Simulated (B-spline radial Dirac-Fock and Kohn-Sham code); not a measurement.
Core-level shifts of curium with charge state

Model: relaxed Dirac-Fock hole states (ΔSCF) with Breit and QED corrections and a finite nucleus. Program: a B-spline atomic structure program. Each ion is free and in its tabulated ground configuration. Correlation energy is missing from these numbers.

Reference: Cm⁶⁷⁺, [Ar] 3d10 4s1, with K 132743.3 eV, L1 28928.1 eV, L2 28074.9 eV, L3 23363.8 eV, M3 8943.2 eV, Kα1 (K-L3) 109379.5 eV, Kβ1 (K-M3) 123800.1 eV. Shifts from it, in eV (a dash: the subshell is empty, belongs to an open shell averaged over j, or its hole state is left out as unreliable):

```
  ion  configuration        K       L1       L2       L3      M3     Kα1      Kβ1
Cm⁶⁸⁺      [Ar] 3d10        ?        ?        ?        ?       ?       ?        ?
Cm⁶⁹⁺       [Ar] 3d9   +375.0   +350.0   +355.8   +348.8  +272.1  +26.14  +102.86
Cm⁷⁰⁺       [Ar] 3d8   +611.0   +577.8   +587.0   +575.7  +437.9  +35.23  +173.06
Cm⁷¹⁺       [Ar] 3d7   +849.5   +807.8   +820.4   +804.8  +605.0  +44.67  +244.46
Cm⁷²⁺       [Ar] 3d6  +1090.5  +1040.0  +1056.2  +1036.0  +773.4  +54.45  +317.08
Cm⁷³⁺       [Ar] 3d5  +1334.0  +1274.3  +1294.3  +1269.4  +943.1  +64.59  +390.92
```

Q: Give the missing shifts for Cm⁶⁸⁺.

A: K +141.5, L1 +124.3, L2 +126.9, L3 +124.1, M3 +107.6, Kα1 +17.38, Kβ1 +33.88 (eV).

Over this range K (1s) moves by +1334.0 eV and Kα1 by +64.6 eV: a line is a difference of two levels that shift in the same direction.

Values without a named source are computed, but for edge energies of neutral atoms, which are taken from tables.
